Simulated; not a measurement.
Reaction (redistribution): `C[CH2][SbH][SiH3]` + `C=C(F)[SiH3]` → `[F][SbH][SiH3]` + `C=C([SiH3])CC`

Gas-phase electronic energies from the program, PBE0-D4/def2-TZVP geometries. CBS: MP2 limit from def2 TZ/QZ plus the TZ coupled-cluster correction, frozen cores. DFT in def2-TZVPP. HSE06 is defined as in plane-wave codes. Elements past krypton have def2 core potentials. For Sb outer-core shells are correlated without core-valence functions, which leaves a few kJ/mol of doubt a bond. One conformer a species, not always the lowest.

```tsv
level	ΔE (kcal/mol)
PBE-D4	-20.7
PBE0-D4	-20.7
HSE06-D4	-20.5
BHLYP-D4	-22.6
ωB97X-V	-22.3
BHLYP	-22.7
HF/def2-SVP	-19.9
MP2/def2-QZVPP	-22.1
```

Q: What does CCSD(T)/CBS give? (Estimate.)

A: the program gave: -22.1 kcal/mol. The listed levels differ from it by 1.4, 1.4, 1.6, -0.5, -0.2, -0.6, 2.2, 0.0 kcal/mol.

Largest T1 diagnostic among the species: 0.014.

In def2-TZVPP, CCSD(T) changes the Hartree–Fock value by +2.9 kcal/mol (the triples alone add +0.4 kcal/mol) and MP2 changes it by +2.5 kcal/mol. From BLYP to BHLYP (50 % exact exchange), in def2-TZVPP and without D4, ΔE moves by −0.9 kcal/mol.

CCSD(T)/CBS has its own doubt, a few kJ/mol and more with outer-core shells, so smaller differences from it don't rank the levels.

Wall times of runs on species here (7 to 15 atoms): PBE-D4/def2-TZVPP single point (4 runs), 1.4 to 2.5 s each; CCSD(T)/def2-SVP single point (4 runs), 1.6 to 7.5 s each; MP2/def2-QZVPP single point (4 runs), 7.5 to 26 s each; CCSD(T)/def2-TZVPP single point (4 runs), 39 s to 6 min each. They ran on 2 to 4 threads of Arm Neoverse V2 or Intel Xeon Platinum 8488C. The hosts were shared, and the program was a development build.
